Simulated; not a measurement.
H4Si2, SMILES `[SiH][SiH3]` (charge 0, multiplicity 1).

Cartesian coordinates (Å):
SMILES: [SiH][SiH3]
```xyz
6

Si     1.6692     0.8381     0.2371
Si    -0.5744     0.0952    -0.0508
H      2.1118    -0.6059     0.0116
H     -0.8564    -0.7492     1.1521
H     -1.5947     1.1787    -0.0887
H     -0.7555    -0.7570    -1.2614
```
Charge 0, spin multiplicity 1.

Task: Give the natural occupations of the active orbitals, the CASSCF energy and the corrected energy for frozen-core SC-NEVPT2@CASSCF(2e,2o)/cc-pVTZ // PBE0-D3(BJ)/def2-TZVP.

Result: 
- natural occupations: 1.91, 0.09
- CASSCF energy: -580.1623 Ha
- corrected energy: -580.3740 Ha
